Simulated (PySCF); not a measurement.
## Ionisation energy of Bh¹⁰⁰⁺ by level of theory

Bh¹⁰⁰⁺ [He] 2s2 2p3 (4S) → Bh¹⁰¹⁺ [He] 2s2 2p2 (3P), as a difference of total energies. Computed with PySCF 2.14 in an even-tempered Gaussian basis (17 s from 100 bohr⁻², ratio 2.2; 14 p from 130 bohr⁻², ratio 2.2; 5 d from 490 bohr⁻², ratio 2.4; 5 f from 730 bohr⁻², ratio 2.4; 4 g from 1100 bohr⁻², ratio 2.4), with scalar relativity by spin-free X2C-1e. Correlated levels: nothing frozen; virtual orbitals above 40 to 60 times the deepest correlated orbital energy dropped. The calculations carry no spin-orbit coupling.

```tsv
method	ionisation energy (eV)
UHF	39258.4
LDA	39244.1
PBE	39249.6
r2SCAN	39260.3
r2SCANh	39260.2
MP2 (all electrons)	39259.4
SCS-MP2 (all electrons)	39258.9
```

Estimate what PBE0 gives.

39252.1 eV, closest to PBE among the rows shown.

Estimate what TPSSh gives.

39251.4 eV, closest to PBE among the rows shown.

Spin-orbit coupling is strong in these open shells (close to jj coupling). The scalar numbers leave it out and a first-order estimate fails, so it can dominate the gap to the real levels.

For this ion Breit and QED terms and the two-electron picture change, all absent here, outweigh the differences among the correlated methods.

For comparison: 36800 ± 500 eV (theoretical estimate listed by NIST; NIST Atomic Spectra Database, ionization energies).
